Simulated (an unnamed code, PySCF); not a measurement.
Reaction (SMILES): CO[Si](Cl)(Cl)OC [dichloro(dimethoxy)silane] + 6 [H][H] (H2) → 2 C (CH4) + 2 Cl (HCl) + 2 O (H2O) + [SiH4] (SiH4)
Each molecule is optimised on its own at B3LYP-D3(BJ)/def2-TZVP (unnamed code), one conformer each, not searched for the lowest. Frequencies are from the unnamed code or PySCF.

Property: energy of full hydrogenation (enthalpy at 298 K, with B3LYP-D3(BJ) rigid-rotor harmonic-oscillator terms), in kcal/mol. Cores are frozen in the correlated levels unless marked. No spin-orbit coupling. Non-relativistic. CBS marks a two-point X^-3 extrapolation of the correlation energy; Hartree-Fock from the larger set.

Level to compare with: CCSD(T)/CBS(cc-pV(T+d)Z,cc-pV(Q+d)Z) (unnamed code), 37.1 kcal/mol. It is a level with limits of its own, and the differences hold the functionals' basis error too.

Task: Rank these functionals by how close they come to CCSD(T)/CBS(cc-pV(T+d)Z,cc-pV(Q+d)Z), closest first: wB97X/def2-TZVPD (unnamed code); revPBE/def2-TZVPD (unnamed code); r2SCAN/def2-TZVPD (unnamed code).

Result: r2SCAN/def2-TZVPD (meta-GGA, 39.8 kcal/mol, difference 2.7), wB97X/def2-TZVPD (range-separated hybrid, 28.3 kcal/mol, difference -8.8), revPBE/def2-TZVPD (GGA, 23.1 kcal/mol, difference -14.0)
